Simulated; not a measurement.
Mulliken charges of CH6AsOP (`C[AsH]OP`) from B3LYP/def2-TZVPP (PBE0-D4/def2-TZVP geometry).

| atom | x (Å) | y (Å) | z (Å) | charge (e) |
| --- | --- | --- | --- | --- |
| C1 | -1.142 | -0.850 | -1.155 | -0.396 |
| As2 | 0.698 | -0.872 | -0.500 | 0.391 |
| O3 | 0.452 | 0.410 | 0.762 | -0.481 |
| P4 | 1.568 | 1.613 | 0.900 | 0.146 |
| H5 | -1.330 | -1.771 | -1.711 | 0.109 |
| H6 | -1.272 | 0.000 | -1.825 | 0.118 |
| H7 | -1.837 | -0.775 | -0.320 | 0.131 |
| H8 | 0.459 | -2.035 | 0.466 | -0.038 |
| H9 | 1.819 | 1.525 | 2.302 | 0.010 |
| H10 | 0.668 | 2.704 | 1.085 | 0.011 |

**Question.** By hand: the dipole of these point charges (1 e Å = 4.8032 D).

**Answer.** Σ q r = (0.209, -0.138, -0.400) e Å, of length 0.472 e Å = 2.27 D.

**Question.** How does the dipole of the full density compare? (Estimate.)

**Answer.** The program gave: (-0.173, -0.155, -0.150) e Å, 1.33 D; the point charges give 1.71 times that, at 70° from its direction.

Point charges leave out the atoms' own dipoles, such as those of lone pairs, and Mulliken's split depends on the basis, so the two needn't agree.

B3LYP here is the variant with VWN-RPA as its local correlation; programs differ in this.

Wall times of runs on this molecule (10 atoms): PBE0-D4/def2-TZVPP single point, 3.2 s; PBE0-D4/def2-TZVP relaxation, 1.7 min; PBE0-D4/def2-TZVP vibrational analysis, 2.3 min. They ran on 4 threads (processor not recorded). The program was a development build.
